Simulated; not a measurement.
Species: Pd III. Configuration: [Kr] 4d7.5 5s0.5 (fractional occupations, a model configuration). All-electron calculation, Dirac Kohn-Sham, PBE, spin-unpolarised, spherical densities, finite nucleus; open shells fill j = l - 1/2 first; Fermi nuclear charge, rms radius 4.5318 fm. Program: a radial shooting solver on a logarithmic mesh with Libxc functionals.

Unscreened Slater integrals over Kohn-Sham orbitals (eV). Large and small components are both included.

integral           value
F0(5s1/2,5s1/2)   9.5602
F0(5s1/2,4d5/2)   11.526
G2(5s1/2,4d5/2)   2.0151
F0(5s1/2,4d3/2)   11.547
G2(5s1/2,4d3/2)   1.9604
F0(5s1/2,4p3/2)   11.954
G1(5s1/2,4p3/2)  0.83702
F0(4d5/2,4d5/2)   18.199
F2(4d5/2,4d5/2)   9.0649
F4(4d5/2,4d5/2)   5.9205
F0(4d5/2,4d3/2)   18.301
F2(4d5/2,4d3/2)   9.1158
G2(4d5/2,4d3/2)   9.1114
G4(4d5/2,4d3/2)   5.9521
F0(4d5/2,4p3/2)   20.398
F2(4d5/2,4p3/2)   10.049
G1(4d5/2,4p3/2)   12.638
G3(4d5/2,4p3/2)   7.7211
F0(4d3/2,4d3/2)   18.404
F2(4d3/2,4d3/2)   9.1692
F0(4d3/2,4p3/2)   20.541
F2(4d3/2,4p3/2)   10.154
G1(4d3/2,4p3/2)   12.801
G3(4d3/2,4p3/2)   7.8241
F0(4p3/2,4p3/2)   23.566
F2(4p3/2,4p3/2)   12.362

Run time: the calculation behind this needed 0.09 s of wall time on one thread (processor not recorded).
